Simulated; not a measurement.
The numbers below are computed, except where a source is named.
Species: Ni2+. Configuration: [Ne] 3s2 3p4 3d10 (not the ground configuration). Code: a radial shooting solver on a logarithmic mesh with Libxc functionals. Model: Dirac Kohn-Sham, BLYP, spin-unpolarised, spherical densities, finite nucleus; open shells are shared between the two j in proportion to 2j + 1; Fermi nuclear charge, rms radius 3.7757 fm.

Normalised radial functions P(r) = r R(r) (large component), r in bohr:

```
   r/bohr * 3p1/2 (the largest magnitude, 1.22, reaches the edge; | marks zero)
 0.002052                             *
 0.002351                             *
 0.002693                             *
 0.003086                             *
 0.003535                             *
  0.00405                             *
  0.00464                             *
 0.005274                             *
 0.006042                             *
 0.006922                             *
 0.007931                             *
 0.009086                             *
  0.01041                             |*
  0.01193                             |*
  0.01366                             |*
  0.01565                             |*
  0.01793                             | *
  0.02055                             | *
  0.02354                             | *
  0.02697                             |  *
   0.0309                             |   *
   0.0354                             |   *
  0.04056                             |    *
   0.0461                             |     *
  0.05281                             |       *
  0.06051                             |        *
  0.06932                             |         *
  0.07942                             |           *
  0.09099                             |            *
   0.1042                             |             *
   0.1194                             |             *
   0.1368                             |             *
   0.1568                             |            *
   0.1796                             |           *
   0.2058                             |        *
   0.2357                             |    *
   0.2701                             *
   0.3094                       *     |
   0.3545                 *           |
   0.4029            *                |
   0.4616       *                     |
   0.5289    *                        |
   0.6059  *                          |
   0.6942  *                          |
   0.7953    *                        |
   0.9112       *                     |
    1.044           *                 |
    1.196               *             |
     1.37                   *         |
     1.57                      *      |
    1.799                         *   |
    2.061                           * |
    2.361                            *|
    2.705                            *|
    3.099                             *
    3.522                             *
    4.035                             *
    4.623                             *
    5.296                             *
    6.068                             *
    6.952                             *
    7.964                             *
    9.125                             *
```

3p1/2: eigenvalue -94.726 eV, 1 radial node at r = 0.269 bohr, <r> = 0.768 bohr, 90 % of the charge inside 1.19 bohr.

Time and hardware: the calculation behind this took 0.12 s on one thread (processor not recorded).
